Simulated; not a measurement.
`C[SiH](F)[SiH](F)F` and `C[SiH](F)[SiH2]F` differ in one atom or group.

PBE0-D4/def2-TZVP geometries, multiplicity 1. Each molecule was computed in one conformer, which needn't be the lowest.

```
                                          property  `C[SiH](F)[SiH](F)F`
               HOMO–LUMO gap (PBE/def2-TZVPP) / eV                  5.32
  size of the dipole moment (B3LYP/def2-TZVPP) / D                  2.18
                HOMO energy (PBE0/def2-TZVPP) / eV                 -8.30
size of the dipole moment (ωB97M-V/def2-TZVPP) / D                  2.17
             HOMO–LUMO gap (B3LYP/def2-TZVPP) / eV                  7.12
    size of the dipole moment (PBE/def2-TZVPP) / D                  2.14
```

Give the same properties after the change, and the shifts. (An estimate is asked.)

The program gave:
```json
{"property": "HOMO–LUMO gap (PBE/def2-TZVPP) / eV", "`C[SiH](F)[SiH2]F`": "5.01", "shift": "-0.31"}
{"property": "size of the dipole moment (B3LYP/def2-TZVPP) / D", "`C[SiH](F)[SiH2]F`": "0.96", "shift": "-1.22"}
{"property": "HOMO energy (PBE0/def2-TZVPP) / eV", "`C[SiH](F)[SiH2]F`": "-8.11", "shift": "0.19"}
{"property": "size of the dipole moment (ωB97M-V/def2-TZVPP) / D", "`C[SiH](F)[SiH2]F`": "0.97", "shift": "-1.20"}
{"property": "HOMO–LUMO gap (B3LYP/def2-TZVPP) / eV", "`C[SiH](F)[SiH2]F`": "6.77", "shift": "-0.35"}
{"property": "size of the dipole moment (PBE/def2-TZVPP) / D", "`C[SiH](F)[SiH2]F`": "1.02", "shift": "-1.12"}
```

With PBE0 the HOMO rises by 0.19 eV and the LUMO falls by 0.15 eV, so the gap narrows by about 0.34 eV. PBE moves the HOMO by 0.13 eV and ωB97M-V by 0.20 eV. Dipoles are sizes alone; their direction can turn.

Positive LUMOs are unbound, so they and the gaps depend on the basis.

B3LYP here is the variant with VWN-RPA as its local correlation; programs differ in this.

Wall-clock times of runs on species here (11 atoms): PBE0-D4/def2-TZVPP single point (2 runs), 2.7 to 2.9 s each; B97M-V/def2-TZVPP single point, 9 s; wB97M-V/def2-TZVPP single point (2 runs), 8.5 to 12 s each; PBE0-D4/def2-TZVP relaxation (2 runs), 21 to 27 s each; PBE0-D4/def2-TZVP vibrational analysis, 2.2 min. They ran on 4 threads of Arm Neoverse V1 or Intel Xeon Platinum 8581C. The hosts were shared, so the times are rough. The program was a development build.
